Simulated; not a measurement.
The input (input.yaml):

```yaml
crystal:
  periodic: [false, false, false]
  atoms:
    - { symbol: Ge, position_ang: [0.012487, -0.105276, -0.315378] }
    - { symbol: O, position_ang: [0.9794, 0.342867, 1.401971] }
    - { symbol: H, position_ang: [0.896298, -0.371213, 2.053235] }
    - { symbol: H, position_ang: [1.52346, -0.218566, 0.263627] }
    - { symbol: C, position_ang: [-0.91985, 1.565012, -0.718602] }
    - { symbol: H, position_ang: [-1.639286, 1.414439, -1.53708] }
    - { symbol: H, position_ang: [-1.469485, 1.887813, 0.178365] }
    - { symbol: H, position_ang: [-0.20916, 2.349653, -1.00826] }
    - { symbol: H, position_ang: [-1.087266, -1.105731, 0.143523] }
basis:
  gaussian: { orbitals: def2-SVP }
hamiltonian:
  xc: cam_b3lyp
md:
  timestep: 0.5
  n_steps: 200
  ensemble: nve
  temperature: 100.0
  initial_velocities: maxwell_boltzmann
  seed: 5599
```

Launched with:

```bash
$ dft run input.yaml --threads 4 --pin off --max-ram 5120MiB --backend cpu --events-out ev --progress --plain --runs-dir out
```

Hardware: 4 threads of Arm Neoverse V1, on a shared host.

Problem. Roughly how long does this run take, and how much memory?

Solution. 3.5 min, with a peak of 0.18 GiB, for 201 ionic steps.
